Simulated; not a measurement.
def2 core potentials replace the inner electrons of Sn.

# drum (HSn)5(methylSn)O6(HCO2)6 (charge 0, multiplicity 1)

Method: the program with PBE0-D3(BJ)/def2-SVP // PBE-D3(BJ)/def2-SVP.

The HOMO is -8.08 eV and the dipole moment is 1.04 D. The LUMO is -1.72 eV and the HOMO–LUMO gap is 6.36 eV. The total energy comes out as -2912.6799 Ha.

```xyz
45

Sn     2.1033    -0.0016     0.8915
O      0.8274     1.6976     0.6512
Sn    -1.2592     1.9516     0.9636
O     -2.0913     0.0043     0.7322
Sn    -1.2666    -1.9459     0.9664
O      0.8200    -1.6969     0.6545
O      1.7517    -0.0029    -1.2203
Sn     0.9252     1.9438    -1.4669
O     -1.1694     1.6886    -1.1583
Sn    -2.4506     0.0034    -1.3786
O     -1.1754    -1.6857    -1.1563
Sn     0.9187    -1.9475    -1.4628
O      3.7782     1.4121     0.5119
O      2.9906     2.6936    -1.2091
C      3.8567     2.3224    -0.3634
H      4.8277     2.8806    -0.3949
O      0.5478     4.1033    -1.1454
O     -0.8920     4.1084     0.6307
C     -0.1723     4.6495    -0.2595
H     -0.1740     5.7697    -0.2634
O     -3.3259     2.6986     0.7076
O     -4.1176     1.4136    -1.0091
C     -4.1930     2.3275    -0.1370
H     -5.1628     2.8873    -0.1081
O     -4.1228    -1.4002    -1.0095
O     -3.3360    -2.6867     0.7082
C     -4.2013    -2.3137    -0.1372
H     -5.1726    -2.8711    -0.1093
O     -0.9060    -4.1047     0.6344
O      0.5353    -4.1054    -1.1403
C     -0.1873    -4.6487    -0.2547
H     -0.1930    -5.7690    -0.2584
O      2.9818    -2.7023    -1.2002
O      3.7744    -1.4183     0.5170
C      3.8492    -2.3315    -0.3554
H      4.8181    -2.8934    -0.3852
H     -1.3147     2.1298     2.6728
H     -1.3263    -2.1254     2.6748
H      0.9833     2.1189    -3.1747
H     -2.7135     0.0037    -3.0762
H      0.9783    -2.1252    -3.1703
C      2.3792    -0.0098     3.0164
H      2.4168    -1.0599     3.3576
H      1.5306     0.5268     3.4802
H      3.3297     0.5109     3.2325
```
Charge 0, spin multiplicity 1.
